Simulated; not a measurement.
Species: Hf. Configuration: [Xe] 4f14 5d2 6s2. Calculated with a radial shooting solver on a logarithmic mesh with Libxc functionals: Dirac Kohn-Sham, PBE, spin-unpolarised, spherical densities, point nucleus; open shells are shared between the two j in proportion to 2j + 1.

Unscreened Slater integrals over Kohn-Sham orbitals (cm^-1). Large and small components are both included.

integral,value
"F0(5d5/2,5d5/2)",78813
"F2(5d5/2,5d5/2)",37879
"F4(5d5/2,5d5/2)",24070
"F0(5d5/2,5d3/2)",80858
"F2(5d5/2,5d3/2)",38950
"G2(5d5/2,5d3/2)",38911
"G4(5d5/2,5d3/2)",24767
"F0(5d5/2,6s1/2)",64199
"G2(5d5/2,6s1/2)",22595
"F0(5d5/2,4f7/2)",107520
"F2(5d5/2,4f7/2)",21233
"F4(5d5/2,4f7/2)",9656.4
"G1(5d5/2,4f7/2)",9145.4
"G3(5d5/2,4f7/2)",7285.1
"G5(5d5/2,4f7/2)",5511.1
"F0(5d3/2,5d3/2)",83047
"F2(5d3/2,5d3/2)",40187
"F0(5d3/2,6s1/2)",65200
"G2(5d3/2,6s1/2)",21593
"F0(5d3/2,4f7/2)",112470
"F2(5d3/2,4f7/2)",23314
"G3(5d3/2,4f7/2)",8232.7
"G5(5d3/2,4f7/2)",6214.1
"F0(6s1/2,6s1/2)",57450
"F0(6s1/2,4f7/2)",75659
"G3(6s1/2,4f7/2)",2133.2
"F0(4f7/2,4f7/2)",299610
"F2(4f7/2,4f7/2)",141690
"F4(4f7/2,4f7/2)",88771
"F6(4f7/2,4f7/2)",63830

The run behind this needed 0.19 s of wall time on one thread (processor not recorded).
